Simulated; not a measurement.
Removal energies from neutral radon, [Rn], by Delta-SCF beside the eigenvalue of the level emptied. All-electron calculation, scalar-relativistic Kohn-Sham, PBEsol, spin-polarised, spherical densities, finite nucleus; Fermi nuclear charge, rms radius of each element as measured or else 0.836 A^(1/3) + 0.57 fm. Program: a radial shooting solver on a logarithmic mesh with Libxc functionals. Open shells are filled with parallel spins first.

\begin{tabular}{lrrr}
removed from & final configuration & Delta-SCF (eV) & -eigenvalue (eV) \\ \hline
6p & [Hg] 6p5 & 11.624 & 7.741 \\
6s & [Xe] 4f14 5d10 6s1 6p6 & 26.570 & 21.907 \\
5d & [Xe] 4f14 5d9 6s2 6p6 & 53.046 & 46.254 \\
5p & [Kr] 4d10 4f14 5s2 5p5 5d10 6s2 6p6 & 135.54 & 127.74 \\
\end{tabular}

Cost: 5 timed runs behind this took 0.3 to 3.8 s of wall time each (median 0.31 s), on one thread (processor not recorded).
